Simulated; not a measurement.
Program: an electronic-structure code. Geometries: PBE0-D4/def2-TZVP. ΔE: electronic, gas phase. CCSD(T)/CBS adds triple-zeta CCSD(T) − MP2 to the extrapolated MP2 energy (def2 sets, frozen cores). Functionals use def2-TZVPP. One conformer a species, not always the lowest.

Reaction (formal exchange of groups at the Si–O bond): `[AlH2][O][SiH2]S` + `CCCC` → `CCC[SiH2]S` + `C[O][AlH2]`

`[AlH2][O][SiH2]S`:

Z-matrix (Å, degrees):
```
Si
O 1 1.620
S 1 2.138 2 113.0
H 1 1.483 2 108.9 3 -121.8
H 1 1.482 2 110.4 3 115.9
Al 2 1.691 1 155.5 3 15.3
H 3 1.344 1 94.6 2 -72.5
H 6 1.577 2 117.1 1 -155.8
H 6 1.579 2 118.4 1 25.8
```

`CCCC`:

```xyz
14

C    -1.799    0.728    0.150
C    -0.511    0.037    0.562
C     0.510   -0.039   -0.562
C     1.800   -0.727   -0.150
H    -2.279    0.204   -0.681
H    -2.516    0.769    0.974
H    -1.609    1.755   -0.175
H    -0.732   -0.977    0.914
H    -0.067    0.562    1.416
H     0.730    0.976   -0.916
H     0.067   -0.565   -1.415
H     1.610   -1.753    0.178
H     2.279   -0.201    0.680
H     2.515   -0.770   -0.974
```

`CCC[SiH2]S`:

```xyz
15

C    -0.365    1.966    0.973
C    -0.504    0.543    0.459
C     0.801   -0.017   -0.099
Si    0.687   -1.786   -0.697
S    -0.741   -2.042   -2.277
H    -0.036    2.638    0.176
H    -1.313    2.346    1.361
H     0.373    2.022    1.778
H    -0.865   -0.103    1.267
H    -1.273    0.514   -0.321
H     1.585    0.016    0.668
H     1.156    0.604   -0.929
H     1.969   -2.233   -1.298
H     0.334   -2.678    0.441
H    -1.809   -1.789   -1.502
```

`C[O][AlH2]`:

Cartesian coordinates in Å:
```
C -0.359 1.182 -0.256
O 0.601 0.174 -0.138
Al 0.547 -1.454 0.299
H -0.109 2.018 0.405
H -1.368 0.835 0.000
H -0.381 1.562 -1.283
H -0.853 -2.093 0.683
H 1.922 -2.225 0.291
```

```tsv
level	ΔE (eV)
r2SCAN	1.88
HF/def2-QZVPP	2.08
```

(1) What does CCSD(T)/CBS give? (Estimate.)

Largest T1 diagnostic among the species: 0.012.

## Answers

(1) The calculation gave: +1.93 eV. The listed levels differ from it by -0.05, 0.15 eV.

From PBE to PBE0 (25 % exact exchange), in def2-TZVPP and without D4, ΔE moves by +0.09 eV. In def2-TZVPP, CCSD(T) changes the Hartree–Fock value by −0.15 eV (the triples alone add −0.03 eV) and MP2 changes it by −0.09 eV.

CCSD(T)/CBS has its own doubt, a few kJ/mol and more with outer-core shells, so smaller differences from it don't rank the levels.

Wall-clock times of runs on species here (8 to 15 atoms): PBE0-D4/def2-TZVPP single point (4 runs), 0.9 to 3.7 s each on 2 to 4 threads, plus one NVIDIA H100 GPU for one of the runs; MP2/def2-QZVPP single point (4 runs), 3.5 to 20 s each on 2 to 4 threads, plus one NVIDIA H100 GPU for 2 of the runs; CCSD(T)/def2-TZVPP single point (4 runs), 4.2 to 77 s each on 2 to 4 threads, plus one NVIDIA H100 GPU for 2 of the runs; PBE0-D4/def2-TZVP relaxation (4 runs), 7 to 70 s each on 2 to 4 threads, plus one NVIDIA H100 GPU for one of the runs; PBE0-D4/def2-TZVP vibrational analysis (3 runs), 27 s to 3.1 min each on 2 to 4 threads. They ran on AMD EPYC 7R13 or Arm Neoverse V2 (where recorded). Some hosts and some GPUs were shared, so the times are rough. The program was a development build.
